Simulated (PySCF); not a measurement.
# Unknown compound

The spectra below were simulated for a compound C3H2F2O2.

1H NMR (600 MHz, computed): δ 3.69 (t, J = 1.0 Hz, 2H).

13C{1H} NMR (computed): δ 163.6 (m, 2C), 41.1 (t, J = 61.3 Hz).

Theory: spin–spin couplings from B3LYP/pcJ-1, GFN2-xTB geometry, shieldings: GIAO PBE0/pcSseg-1, in PySCF 2.14.0 with density-fitted response routines (rapidly exchanging positions averaged, no solvent model, one conformer, non-relativistic).

References, each an isolated molecule treated in the same way: 1H (σref 31.72), 13C (σref 186.93) against TMS.

**Question.** What is the structure?

**Answer.** 
Rings plus π bonds: 2 (no ring in the answer). 2 carbon signals for 3 carbons: some carbons are equivalent by symmetry or fast rotation. Carbon types of the structure: 2 × C, 1 × CH2, which accounts for all hydrogens. δC 163.6: carbonyl carbon. δC 41.1: sp3 CH2 α to a carbonyl; the adjacent C=O deshields it moderately. δH 3.69: hydrogen on an sp3 CH2 α to a carbonyl.

The compound is `InChI=1S/C3H2F2O2/c4-2(6)1-3(5)7/h1H2`.

The shifts were computed for this structure.

Common functionals overestimate the size of one-bond C–F couplings by tens of Hz; these are unscaled. Multiplet labels drop couplings under 1 Hz and merge nearly equal ones. Shifts are as computed. Against solution values, carbons near 30 ppm lie about +3 ppm off and those near 130 ppm about +5 ppm. Of 1211 compounds with measured shifts, 218 miss one by over three times the rms of a fit or turn the order of signals round; such compounds aren't used in these exercises.

Wall time of the runs with 9 atoms in the input: PBE0/pcSseg-1 NMR shielding, 12 s; B3LYP/pcJ-1 indirect spin-spin coupling, 53 s. They ran on one thread (processor not recorded). This isn't a like-for-like benchmark.
